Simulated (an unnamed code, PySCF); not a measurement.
Al2(mu-Br)2(Cl)4 (Al₂Br₂Cl₄), SMILES [Al]([Cl])([Cl])[Br].[Cl][Al]([Cl])[Br] (of the two monomers; the molecule is their bridged dimer), neutral, multiplicity 1.

Geometry optimised at PBE0-D3(BJ)/def2-SVP. The isomer is the one that the SMILES or the coordinates give; other isomers of the formula were not compared.

Vertical ionisation energy (IE) and electron affinity (EA) in eV. Rows of orbital energies are one-electron estimates. Where ΔSCF, EOM or ADC give a negative EA the extra electron is unbound and the value depends on the basis.

```
level                                                                   IE     EA
-------------------------------------------------------------------  -----  -----
−ε(HOMO), −ε(LUMO), ωB97X/def2-SVP (PySCF)                           11.61  -1.14
−ε(HOMO), −ε(LUMO), PBE/def2-SVP (PySCF)                               [?]    [?]
ΔSCF, PBE0/def2-SVPD (unnamed code), final states of multiplicity 2 and 2  10.93   0.22
ΔSCF, PBE/def2-SVPD (unnamed code), final states of multiplicity 2 and 2   10.15   0.46
```

### Question
Fill in the missing entries. (The exact figures need the calculation; the answer reports its results.)

### Answer

- −ε(HOMO), −ε(LUMO), PBE/def2-SVP (PySCF), IE: 7.76
- −ε(HOMO), −ε(LUMO), PBE/def2-SVP (PySCF), EA: 1.89

### Question
What vertical singlet–triplet gap does ΔSCF give with PBE0/def2-SVPD (unnamed code) and with PBE/def2-SVPD (unnamed code)? (The exact figures need the calculation; the answer reports its results.)

### Answer
6.74 and 5.81 eV (triplet above singlet where positive).
